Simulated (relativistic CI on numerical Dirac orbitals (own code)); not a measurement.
## Slater and spin-orbit integrals, Db7+

Calculated at this level of theory: Dirac-Coulomb-Breit CI, KLI orbitals optimised for each configuration, model QED (radiative potential, 1s self-energy scaled to tabulated hydrogen-like ionisation energies), unscaled Slater integrals (own radial code, finite nucleus).

Slater integrals F^k, G^k are unscaled and averaged over j, outside the closed core [Xe] 4f14; ζ comes from projecting the Hamiltonian with its Breit term on Σ l·s of the shell.

- 5d10.5f12.6s2.6p6: F^2(5f,5f) = 118320, F^4(5f,5f) = 78532, F^6(5f,5f) = 58178, ζ(5f) = 7778.1 cm⁻¹; <r>(5f) = 0.8526, <r^2>(5f) = 0.8487 (bohr units).
- 5d10.5f14.6s2.6p4: F^2(6p,6p) = 82036, ζ(6p) = 142760 cm⁻¹; <r>(6p) = 1.308, <r^2>(6p) = 1.913 (bohr units).
- 5d10.5f13.6s2.6p5: ζ(5f) = 7466.5, F^2(5f,6p) = 75139, G^2(5f,6p) = 42328, G^4(5f,6p) = 32732, ζ(6p) = 145710 cm⁻¹; <r>(5f) = 0.8619, <r^2>(5f) = 0.8686, <r>(6p) = 1.299, <r^2>(6p) = 1.887 (bohr units).

Averages of the first 10 configurations, taken without configuration mixing, which lowers the lowest level and can move excited configurations by several eV; other configurations of the list can lie among them:

```
       Configuration  Parity  States  Average energy above the lowest level (eV)
   5d10.5f12.6s2.6p6    even      91                                         4.2
   5d10.5f14.6s2.6p4    even      15                                        27.9
   5d10.5f13.6s2.6p5    even      84                                        15.2
5d10.5f12.6s2.6p5.6d     odd    5460                                        52.8
5d10.5f11.6s2.6p6.6d     odd    3640                                        44.3
5d10.5f13.6s2.6p4.6d     odd    2100                                        63.1
5d10.5f11.6s2.6p6.7s     odd     728                                        53.6
5d10.5f13.6s2.6p4.7s     odd     420                                        70.9
    5d10.5f14.6s.6p5     odd      12                                        78.1
5d10.5f12.6s2.6p5.6f    even    7644                                        88.1
```

Timing: the run behind this took 6.6 s (wall time) on one thread (processor not recorded).
